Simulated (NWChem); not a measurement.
```
                      SMILES       formula  geometry optimised at
-  -------------------------  ------------  ---------------------
A                   [S]=[Sn]  SnS, singlet          PBE0/def2-SVP
B                     [GeH4]          GeH4          PBE0/def2-SVP
C  [NH2][Ti]([Cl])([Cl])[Cl]      TiNH2Cl3          PBE0/def2-SVP
D                [HfH3][CH3]         CH6Hf          PBE0/def2-SVP
```

**Question.** Rank by dipole moment, lowest first, as NWChem gives it at PBE/def2-SVP; def2 core potentials past Kr. Flexible species stand in one conformer each, which need not be the lowest.

**Answer.** B (0.00 D), D (1.24 D), A (2.76 D), C (3.12 D)
